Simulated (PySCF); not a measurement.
C₈H₉ (doublet state).
Geometry (GFN2-xTB, Å), atoms numbered from 1 in this order:
```xyz
17
C8H9 angstrom
C      3.5579   -0.6843    0.8024
C      2.3964   -0.3697    0.1899
C      1.3652   -0.0854   -0.4034
C      0.0894    0.2585   -0.9825
C     -0.9641    0.3559    0.1148
C     -0.7823    1.4809    1.0921
C     -1.9339   -0.5037    0.1854
C     -2.9029   -1.3630    0.2286
H      3.8846   -1.7063    0.8697
H      4.1742    0.0815    1.2385
H     -0.2053   -0.5013   -1.7115
H      0.1634    1.2284   -1.4875
H     -0.8549    2.4403    0.5785
H     -1.5388    1.4415    1.8716
H      0.2052    1.4160    1.5487
H     -2.8227   -2.2828    0.7873
H     -3.8384   -1.1944   -0.2830
```

The hyperfine couplings belong to this conformer and change with its torsions.

As a line formula: `[CH2]C#CCC(C)=C=C` [radical].

Level of theory: UKS B3LYP, pcH-1 on C H, non-relativistic, mean-field spin-orbit, GIAO (PySCF 2.14.0). The structure is a single GFN2-xTB conformer in the gas phase; no vibrational or solvent corrections. Couplings are sensitive to structure, and on GFN2-xTB geometries they can be far from those on DFT ones. The SCF solution wasn't tested for stability.

(1) What is the g tensor, term by term?

(2) What effective moment and Curie constant follow for a powder?

(3) What are the electron Larmor frequencies g μB B/h along the three axes at 340 mT?

(4) At 94.257 GHz, how far is the centre of the isotropic spectrum from where a free electron (g = 2.002319) resonates?

(5) In a frozen sample, at which fields do the three g values resonate at 9.5, 34, 94 and 263 GHz (hyperfine left aside), and which band first spreads them over more than twice a line width of 0.5 mT?

## Answers

(1) 
```
                    Δg (ppm)     1     2     3
relativistic mass correction  -144  -144  -144
            gauge correction    -1    21    39
   orbital Zeeman/spin–orbit    12   652   979
                       total  -133   528   874
```

So g = 2.00219, 2.00285, 2.00319 and g_iso = 2.00274; the tensor is rhombic: the two nearest values differ by 34 % of g3 − g1. Axes: g3 points within 3° of the C1–C2 bond.

(2) With the mean of g² = 4.0110 and S(S+1) = 0.75: μ_eff = √(⟨g²⟩S(S+1)) = 1.734 μB and χT = 0.12505·⟨g²⟩·S(S+1) = 0.376 cm³ K/mol (cgs; spin-Hamiltonian part alone).

(3) 9.5279, 9.5310, 9.5326 GHz for g1, g2 and g3, a range of 4.8 MHz.

(4) B = hν/(g μB) with μB/h = 13.99624 MHz/mT gives 3363.32 mT for the free electron and 3362.61 mT at g_iso, 0.71 mT lower.

(5) 
| band | GHz | B(g3) mT | B(g2) mT | B(g1) mT | spread mT |
| --- | --- | --- | --- | --- | --- |
| X | 9.5 | 338.84 | 338.89 | 339.01 | 0.17 |
| Q | 34.0 | 1212.68 | 1212.88 | 1213.29 | 0.61 |
| W | 94.0 | 3352.69 | 3353.27 | 3354.38 | 1.69 |
| J | 263.0 | 9380.40 | 9382.02 | 9385.12 | 4.72 |

The spread grows in proportion to the frequency. W band is the first where it exceeds 1.0 mT.

The largest Mulliken spin populations are on C1 (+0.78), C3 (+0.54) and C2 (-0.26). The angles at C1 add up to 360.0°, so it is planar; its axial dipolar tensor and the negative couplings of its protons fit spin in a p orbital normal to that plane.

The HOMO–LUMO gaps are 5.72 eV among the α and 4.52 eV among the β orbitals.

The run took 2.8 min (grids of density and orbitals included) on an AMD EPYC with one thread, no GPU, shared host with 64 logical CPUs at a one-minute load of 58, and the process peaked at 0.96 GiB of memory.
